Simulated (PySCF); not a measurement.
Isomers of C8H6F2O, mass 156.039 u with the commonest isotopes. Level of theory: PBE0-D3(BJ)/def2-SVP geometry optimisation, gas phase in PySCF 2.14.0. One conformer each, none proved a minimum here; rigid rotors.

Question: Order these by dipole moment, smallest first.
A. `[CH:1]#[C:2][C:3]1=[C:4]([F:5])[C:6](=[O:7])[CH2:8][CH2:9][C@H:10]1[F:11]` with C3–C4–C6–O7 178°, C4–C6–C8–C9 31°, C6–C8–C9–C10 -55°, C8–C9–C10–F11 -69°
B. `[F:1][c:2]1[cH:3][cH:4][c:5]2[c:6]([cH:7]1)[C@@H:8]([F:9])[O:10][CH2:11]2` with C5–C6–C8–F9 -108°, C6–C8–O10–C11 -16°, C8–O10–C11–C5 15°, C4–C5–C11–O10 174°
C. `[F:1][c:2]1[cH:3][cH:4][c:5]2[c:6]([c:7]1[F:8])[CH2:9][O:10][CH2:11]2` with C5–C6–C9–O10 -10°, C6–C9–O10–C11 16°, C9–O10–C11–C5 -17°, C4–C5–C11–O10 -171°

Answer: C (1.97 D), B (2.38 D), A (3.42 D).

Question: Order these by rotational constant A, largest first.
A. `[CH:1]#[C:2][C:3]1=[C:4]([F:5])[C:6](=[O:7])[CH2:8][CH2:9][C@H:10]1[F:11]` with C3–C4–C6–O7 178°, C4–C6–C8–C9 31°, C6–C8–C9–C10 -55°, C8–C9–C10–F11 -69°
B. `[F:1][c:2]1[cH:3][cH:4][c:5]2[c:6]([c:7]1[F:8])[CH2:9][O:10][CH2:11]2` with C5–C6–C9–O10 -10°, C6–C9–O10–C11 16°, C9–O10–C11–C5 -17°, C4–C5–C11–O10 -171°
C. `[F:1][c:2]1[cH:3][cH:4][c:5]2[c:6]([cH:7]1)[C@@H:8]([F:9])[O:10][CH2:11]2` with C5–C6–C8–F9 -108°, C6–C8–O10–C11 -16°, C8–O10–C11–C5 15°, C4–C5–C11–O10 174°

Answer: C (2252 MHz), B (2138 MHz), A (1461 MHz).

Question: Order these by out-of-plane moment Σ m c² = (Ia + Ib − Ic)/2, smallest first.
A. `[CH:1]#[C:2][C:3]1=[C:4]([F:5])[C:6](=[O:7])[CH2:8][CH2:9][C@H:10]1[F:11]` with C3–C4–C6–O7 178°, C4–C6–C8–C9 31°, C6–C8–C9–C10 -55°, C8–C9–C10–F11 -69°
B. `[F:1][c:2]1[cH:3][cH:4][c:5]2[c:6]([c:7]1[F:8])[CH2:9][O:10][CH2:11]2` with C5–C6–C9–O10 -10°, C6–C9–O10–C11 16°, C9–O10–C11–C5 -17°, C4–C5–C11–O10 -171°
C. `[F:1][c:2]1[cH:3][cH:4][c:5]2[c:6]([cH:7]1)[C@@H:8]([F:9])[O:10][CH2:11]2` with C5–C6–C8–F9 -108°, C6–C8–O10–C11 -16°, C8–O10–C11–C5 15°, C4–C5–C11–O10 174°

Answer: B (3.71 u·Å²), C (21.95 u·Å²), A (33.95 u·Å²).

```json
{"SMILES": "C#CC1=C(F)C(=O)CC[C@H]1F", "point group": "C1", "Ia (u·Å²)": "345.99", "Ib (u·Å²)": "464.88", "Ic (u·Å²)": "742.98", "κ": "0.04", "μa (D)": "1.63", "μb (D)": "2.45", "μc (D)": "1.74"}
{"SMILES": "Fc1ccc2c(c1)[C@@H](F)OC2", "point group": "C1", "Ia (u·Å²)": "224.42", "Ib (u·Å²)": "616.66", "Ic (u·Å²)": "797.19", "κ": "-0.77", "μa (D)": "0.93", "μb (D)": "2.10", "μc (D)": "0.61"}
{"SMILES": "Fc1ccc2c(c1F)COC2", "point group": "C1", "Ia (u·Å²)": "236.41", "Ib (u·Å²)": "552.32", "Ic (u·Å²)": "781.31", "κ": "-0.64", "μa (D)": "0.56", "μb (D)": "1.86", "μc (D)": "0.36"}
```

Cost: 3 timed runs behind this (PBE0-D3(BJ)/def2-SVP geometry optimisation; inputs of 17 atoms) took 67 s to 5.7 min of wall time each, on one thread of AMD EPYC 9R45 or Intel Xeon Platinum 8488C (where recorded). Some hosts were shared, so the times are rough.
